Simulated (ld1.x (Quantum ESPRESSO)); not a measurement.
## Pseudopotential generation for astatine: TM, PW91, fully relativistic.

| Item | Value |
| --- | --- |
| Element | astatine |
| Generator | ld1.x (Quantum ESPRESSO) 7.5 |
| Type | norm-conserving Troullier–Martins (Kleinman–Bylander form) |
| Functional | PW91 |
| Relativity | fully relativistic |
| Frozen core | [Kr] 4d10 4f14 |
| Valence charge | 25 |
| Reference configuration | 5s2 5p6 5d10 6s2 6p5 |
| Partial waves | 5s (bound): rc 1.35 bohr; 5p (bound): rc 1.35 bohr; 5d (bound): rc 0.95 bohr |
| Local potential | the d channel |
| Core correction | Bessel-smoothed model core, default radius (core density twice the valence density) |

Open shells are filled in proportion to 2j + 1 (rel_dist='average').

Occupied shells without a wave of their own: 6p, 6s. They enter only through the test configuration that unscreens the potential, and ld1.x also counts them in the model core charge.

(1) Does the potential have ghost states?

(2) Tests: 5s2 5p6 5d10 6s2 6p4; 5s2 5p6 5d10 6s2 6p3; 5s2 5p6 5d10 6s2 6p2; 5s1 5p6 5d10 6s2 6p5; 5s2 5p6 5d10 6s2 6p5.3; 5s2 5p6 5d10 6s2 6p4.5; 5s2 5p6 5d10 6s1 6p6. Which has the largest error in its energy relative to the reference configuration, and how large is it?

## Answers

(1) No extra level below or beside the all-electron valence levels (s, p1/2, p3/2, d3/2, d5/2, f tested).

(2) 5s2 5p6 5d10 6s2 6p2, with -4592 meV (all-electron minus pseudo) on +57.75 eV.

ld1.x takes every shell without a wave as core, so the model core holds the 6p, 6s electrons as well and exchange and correlation see them twice. This cancels in the reference configuration, but the file is broken for other ones, and its errors say nothing about a proper core correction.

Time and hardware: the calculation behind this took 2.2 s of wall time on one thread (processor not recorded).
